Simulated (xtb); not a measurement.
Here is a job for xtb.
```
$ xtb mol.xyz --gfn 2 --chrg 1 --ohess --json

# file mol.xyz
17

C      2.87951788     0.20566659     0.42166366
C      1.40826357     0.10095801     0.21597349
C      0.71987839     1.09958188    -0.47152699
C     -0.64445072     1.01104217    -0.68628767
C     -1.30523065    -0.09810312    -0.20179620
O     -2.75355612    -0.22906971    -0.47044933
C     -0.66932931    -1.10929232     0.48541880
C      0.69632597    -0.99914869     0.68833419
H      3.21187229    -0.43385518     1.23387831
H      3.17135935     1.23172760     0.63031576
H      3.39733766    -0.10458254    -0.48607370
H      1.25611675     1.95835130    -0.84314072
H     -1.16763125     1.78695379    -1.22369178
H     -3.16875779     0.65590003    -0.55414266
H     -3.18240640    -0.77713632     0.22116556
H     -1.21094853    -1.96791192     0.85156121
H      1.21165585    -1.78111609     1.22304716
```

**Question.** What does this run give for the harmonic frequencies (imaginary ones negative), HOMO-LUMO gap, total energy at the end of the optimisation, zero-point energy?

**Answer.** 
```json
{
 "harmonic frequencies (imaginary ones negative)": "22, 90, 129, 278, 319, 368, 379, 426, 458, 599, 643, 683, 787, 825, 847, 855, 896, 905, 925, 985, 1009, 1020, 1105, 1131, 1180, 1246, 1260, 1334, 1336, 1397, 1409, 1453, 1457, 1465, 1569, 1601, 3011, 3052, 3066, 3092, 3093, 3113, 3113, 3253, 3255 cm⁻¹",
 "HOMO-LUMO gap": "4.37 eV",
 "total_energy_at_the_end_of_the_optimisation": "-23.1627 Eh",
 "zero_point_energy": "86.4 kcal/mol"
}
```
